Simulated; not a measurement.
Series: H-ended zinc-blende InP [110] rods of face-fused cages. Isolated molecules, 0 K electronic values unless said otherwise. Each species was relaxed from one start; no search for lower structures was made at this level. In the def2 sets, heavy atoms carry core potentials.

These are PBE-D3(BJ)/def2-SVP values and carry that method's errors.

| species | LUMO (eV) | dipole moment (D) |
|---|---|---|
| In7P7H20 rod of 2 cages | -2.15 | 10.97 |
| In11P11H28 rod of 4 cages | -2.83 | 22.07 |
| In15P15H36 rod of 6 cages | -3.25 | ? |
| In19P19H44 rod of 8 cages | -3.52 | ? |
| In23P23H52 rod of 10 cages | -3.74 | 63.39 |

What belongs in the gaps?


- In15P15H36 rod of 6 cages, dipole moment (D): 34.49
- In19P19H44 rod of 8 cages, dipole moment (D): 48.30
